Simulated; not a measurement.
Consider the cleavage of the Si–Si bond: `CO[SiH2][SiH2]O` + `C=C[SiH](O)O` → `C=C[SiH](O)O[SiH2]O` + `CO[SiH3]`.

Calculated with an electronic-structure code (gas phase, PBE0-D4/def2-TZVP geometries, no zero-point term in ΔE). CBS: MP2 limit from def2 TZ/QZ plus the TZ coupled-cluster correction, frozen cores. Functionals use def2-TZVPP. B3LYP here is the variant with VWN-RPA as its local correlation; programs differ in this. One conformer a species, not always the lowest.

```json
{"level": "B3LYP-D4", "ΔE (kJ/mol)": "-141.5", "difference from CCSD(T)/CBS": "0.9"}
{"level": "PBE", "ΔE (kJ/mol)": "-111.4", "difference from CCSD(T)/CBS": "31.0"}
{"level": "r2SCAN", "ΔE (kJ/mol)": "-135.2", "difference from CCSD(T)/CBS": "7.2"}
{"level": "PBE0", "ΔE (kJ/mol)": "-122.2", "difference from CCSD(T)/CBS": "20.2"}
{"level": "B3LYP", "ΔE (kJ/mol)": "-137.3", "difference from CCSD(T)/CBS": "5.1"}
{"level": "CCSD/def2-TZVPP", "ΔE (kJ/mol)": "-146.5", "difference from CCSD(T)/CBS": "-4.1"}
{"level": "HF/def2-QZVPP", "ΔE (kJ/mol)": "-169.6", "difference from CCSD(T)/CBS": "-27.2"}
{"level": "SCS-MP2/def2-QZVPP", "ΔE (kJ/mol)": "-153.2", "difference from CCSD(T)/CBS": "-10.8"}
{"level": "HF/CBS(def2)", "ΔE (kJ/mol)": "-170.0", "difference from CCSD(T)/CBS": "-27.6"}
{"level": "MP2/CBS(def2)", "ΔE (kJ/mol)": "-148.9", "difference from CCSD(T)/CBS": "-6.5"}
{"level": "CCSD(T)/CBS", "ΔE (kJ/mol)": "-142.4", "difference from CCSD(T)/CBS": "0"}
```

Largest T1 diagnostic among the species: 0.012.

The D4 term adds −4.2 kJ/mol with B3LYP and −2.6 kJ/mol with PBE0; it sums over pairs of atoms, weighted by their polarisabilities, and B3LYP, whose exchange is more repulsive, gets the larger term. From PBE to PBE0 (25 % exact exchange), in def2-TZVPP and without D4, ΔE moves by −10.9 kJ/mol. In def2-TZVPP, CCSD(T) changes the Hartree–Fock value by +23.5 kJ/mol (the triples alone add +3.2 kJ/mol) and MP2 changes it by +17.0 kJ/mol.

CCSD(T)/CBS has its own doubt, a few kJ/mol and more with outer-core shells, so smaller differences from it don't rank the levels.

Wall times of runs on species here (9 to 15 atoms): PBE0-D4/def2-TZVPP single point (4 runs), 2.5 to 6.5 s each on 2 to 4 threads, plus one NVIDIA H100 GPU for one of the runs; PBE0-D4/def2-TZVP vibrational analysis (3 runs), 80 s to 2.4 min each on 2 to 4 threads. They ran on various AMD EPYC, Arm Neoverse and Intel Xeon processors (where recorded). Some hosts and some GPUs were shared, so the times are rough. The program was a development build.
